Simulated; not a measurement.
Someone proposes this structure and relaxes it. GeSe3, start arrangement: rhombus, atoms in the order Se-Ge-Se-Se.

```xyz
4

Se     0.0000     1.2560     0.0000
Ge     2.1854     0.0000     0.0000
Se     0.0000    -1.2560     0.0000
Se    -2.1854     0.0000     0.0000
```
Charge 0, spin multiplicity 1.

### Question
What does the optimisation end at, by PBE-D3(BJ)/def2-TZVP, restricted?

### Answer
After 7 energy evaluations the energy has fallen by 45.0 kcal/mol and the atoms rearrange to a network that is planar, 4 bonds (1 Ge with 2 neighbours, 3 Se with 2 neighbours), SMILES [Ge]1[Se][Se][Se]1. Against the start: No longer counted as bonds: Se1–Se3 (2.51 → 3.40 Å). The end point (C2v): minimum.

Final geometry:
```xyz
4

Se    -0.0257     1.7011     0.0000
Ge     1.7152     0.0000     0.0000
Se    -0.0257    -1.7011     0.0000
Se    -1.6638     0.0000     0.0000
```

The multiplicity was held at 1; other spin states were not compared, and one may lie lower. Bonds are judged by distance (1.2 times the sum of covalent radii, 1.32 for bridging hydrogen, 1.5 where pieces are held stiffly; atoms across a flat four-ring of two O, N, S or halogen bridges, and doubly bridged s-block atoms, are not joined).
